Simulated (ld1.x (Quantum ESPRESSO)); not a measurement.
Tm (Z = 69): variants of one ultrasoft potential

Base potential:

* Element: Tm (Z = 69)
* Generator: ld1.x (Quantum ESPRESSO) 7.5
* Type: ultrasoft
* Functional: LDA (PZ)
* Relativity: scalar-relativistic
* Frozen core: [Kr] 4d10 4f12
* Valence charge: 11
* Reference configuration: 5s2 5p6 5d1 6s2 6p0
* Partial waves: 5s (bound): rcut 1.65, rcutus 2.05 bohr; 6s (bound): rcut 1.65, rcutus 2.05 bohr; 5p (bound): rcut 2.20, rcutus 2.80 bohr; 6p (bound, empty): rcut 2.20, rcutus 2.80 bohr; 5d (bound): rcut 2.45, rcutus 3.40 bohr; 5d channel at 5.25 Ry: rcut 2.45, rcutus 3.40 bohr
* Local potential: all-electron potential smoothed inside 2.55 bohr (lloc = -1)
* Core correction: Bessel-smoothed model core inside 1.15 bohr
* Augmentation charge: PSQ, radius 1.80 bohr

Cutoffs, loose and tight: the cutoffs (Ry, on a coarse ladder) from which the occupation-weighted sum of valence levels, in a spherical-Bessel basis at the reference potential, stays within 10 and 1 mRy of its value at 400 Ry. They do not see the model core or the augmentation charge, which bear on the density cutoff. Test errors are all-electron minus pseudo excitation energies from the reference, over the configurations 5s2 5p6 5d1 6s1 6p0; 5s2 5p6 5d1 6s0 6p0; 5s2 5p6 5d0 6s0 6p0; 5s2 5p6 5d2 6s0 6p0; 5s2 5p6 5d1 6s0 6p2; 5s2 5p6 5d1.5 6s1.5 6p0; 5s2 5p6 5d0 6s2 6p0 (two spin-polarised tests are not counted in the largest error). A dash means not determined; rows that change the core or the reference have their own tests.

```tsv
change	outcome	cutoff, loose	cutoff, tight	bound ghosts	largest test error (meV)
base	generated	18 Ry	25 Ry	none	test run stopped at test 1 of 9 (negative rho)
all radii but the core radius scaled by about 0.75 (s 1.54, p 2.10, d 2.56 bohr, rcut 1.24/1.66/1.84); local potential all-electron potential smoothed inside 1.92 bohr (lloc = -1); augmentation PSQ, radius 1.36 bohr	failed: chargeps: negative rho	–	–	–	–
all radii but the core radius scaled by about 0.82 (s 1.68, p 2.28, d 2.78 bohr, rcut 1.34/1.80/2.00); local potential all-electron potential smoothed inside 2.08 bohr (lloc = -1); augmentation PSQ, radius 1.46 bohr	failed: chargeps: negative rho	–	–	–	–
all radii but the core radius scaled by about 0.88 (s 1.82, p 2.48, d 3.00 bohr, rcut 1.46/1.94/2.16); local potential all-electron potential smoothed inside 2.26 bohr (lloc = -1); augmentation PSQ, radius 1.60 bohr	failed: chargeps: negative rho	–	–	–	–
all radii but the core radius scaled by about 0.95 (s 1.94, p 2.66, d 3.22 bohr, rcut 1.56/2.08/2.32); local potential all-electron potential smoothed inside 2.42 bohr (lloc = -1); augmentation PSQ, radius 1.70 bohr	failed: chargeps: negative rho	–	–	–	–
all radii but the core radius scaled by about 1.04 (s 2.12, p 2.90, d 3.52 bohr, rcut 1.70/2.28/2.54); local potential all-electron potential smoothed inside 2.64 bohr (lloc = -1); augmentation PSQ, radius 1.86 bohr	generated	18 Ry	25 Ry	none	test run stopped at test 4 of 9 (negative rho), 3 before it not solved
all radii but the core radius scaled by about 1.19 (s 2.44, p 3.32, d 4.04 bohr, rcut 1.96/2.62/2.90); local potential all-electron potential smoothed inside 3.02 bohr (lloc = -1); augmentation PSQ, radius 2.14 bohr	generated	15 Ry	21 Ry	none	test run stopped at test 1 of 9 (negative rho)
all radii but the core radius scaled by about 1.32 (s 2.70, p 3.68, d 4.48 bohr, rcut 2.16/2.90/3.22); local potential all-electron potential smoothed inside 3.36 bohr (lloc = -1); augmentation PSQ, radius 2.36 bohr	generated	15 Ry	21 Ry	none	test run stopped at test 1 of 9 (negative rho)
all radii but the core radius scaled by about 1.39 (s 2.86, p 3.90, d 4.74 bohr, rcut 2.30/3.08/3.42); local potential all-electron potential smoothed inside 3.56 bohr (lloc = -1); augmentation PSQ, radius 2.52 bohr	generated	12 Ry	18 Ry	none	test run stopped at test 3 of 9 (negative rho), 2 before it not solved
```

(1) What comes out with this change to the base: all radii but the core radius scaled by about 1.12 (s 2.30, p 3.14, d 3.82 bohr, rcut 1.86/2.46/2.74); local potential all-electron potential smoothed inside 2.86 bohr (lloc = -1); augmentation PSQ, radius 2.02 bohr?

(2) What comes out with this change to the base: all radii but the core radius scaled by about 1.22 (s 2.50, p 3.42, d 4.16 bohr, rcut 2.02/2.70/3.00); local potential all-electron potential smoothed inside 3.12 bohr (lloc = -1); augmentation PSQ, radius 2.20 bohr?

Answers

(1) outcome: generated; cutoff, loose: 18 Ry; cutoff, tight: 21 Ry; bound ghosts: none; largest test error (meV): test run stopped at test 1 of 9 (negative rho).

(2) outcome: generated; cutoff, loose: 15 Ry; cutoff, tight: 18 Ry; bound ghosts: none; largest test error (meV): test run stopped at test 1 of 9 (negative rho).

Reading the sweep of the scale of all radii but the core radius (base = 1) (base included, trends over the rows without a ghost): The loose cutoff falls from 18 Ry at 1 to 12 Ry at 1.39. A larger radius leaves more room for a smooth pseudo-wave, so fewer plane waves are needed; a smaller one forces it to follow the all-electron wave where it bends sharply. The generation fails at 0.75, 0.82, 0.88, 0.95.

Time and hardware: 11 timed runs behind this (4 unconverged or failed) lasted 0.64 to 2.8 s of wall time each (median 1.9 s), on one thread (processor not recorded).
